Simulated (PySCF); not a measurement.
C₄H₆GaN.
Geometry (GFN2-xTB, Å), atoms numbered from 1 in this order:
```xyz
12
C4H6GaN angstrom
C      3.4584    0.5048    0.7229
C      2.5690    0.2420   -0.0530
Ga     1.2460   -0.2265   -1.3964
N     -0.4407    0.2106   -0.3815
C     -1.4314    0.4442    0.1475
C     -2.6632    0.7330    0.7996
H      4.2228    0.7393    1.4125
H      1.0254    0.7578   -2.5578
H      0.9511   -1.7199   -1.6170
H     -2.6012    1.7087    1.2817
H     -2.8664   -0.0305    1.5508
H     -3.4686    0.7422    0.0648
```

The closed-shell ground state was solved at several levels (PySCF, density fitting, gas phase). The calculation is non-relativistic and has no spin–orbit coupling, an omission that weighs most on gallium.

```csv
level,basis functions,total energy (Eh),HOMO (eV),LUMO (eV),gap (eV),dipole (D)
PBE0/def2-SVPD,186,-2134.6483,-6.90,-0.74,6.16,8.00
B3LYP/pcJ-1 (pcSseg-1 on Ga),236,-2135.4310,-6.65,-0.98,5.67,8.03
```

(1) Estimate the row for PBE0/pcSseg-1, a basis of 156 functions; the other rows only guide the guess.

(2) Over all these levels, which gives the widest orbital gap and which the narrowest?

(3) How far do the dipole and the HOMO energy spread over the levels?

## Answers

(1) Total energy -2134.8167 Eh, HOMO -6.89 eV, LUMO -0.70 eV, gap 6.19 eV, dipole 8.05 D.

(2) PBE0/pcSseg-1 (global hybrid, 25 % exact exchange) has the widest, 6.19 eV, and B3LYP/pcJ-1 (pcSseg-1 on Ga) (global hybrid, 20 % exact exchange) the narrowest, 5.67 eV. Functional and basis both differ between the two, so the spread mixes both effects.

(3) The dipole runs from 8.00 to 8.05 D (mean 8.03 D) and the HOMO from -6.90 to -6.65 eV.

Cost: 3 timed runs behind this (inputs of 12 atoms) took 40 to 83 s of wall time each, on one thread of Arm Neoverse N1. For example: PBE0/pcSseg-1 NMR shielding, 40 s; TDDFT PBE0/def2-SVPD, 42 s. This isn't a like-for-like benchmark. The hosts were shared with other jobs, which can slow a run.
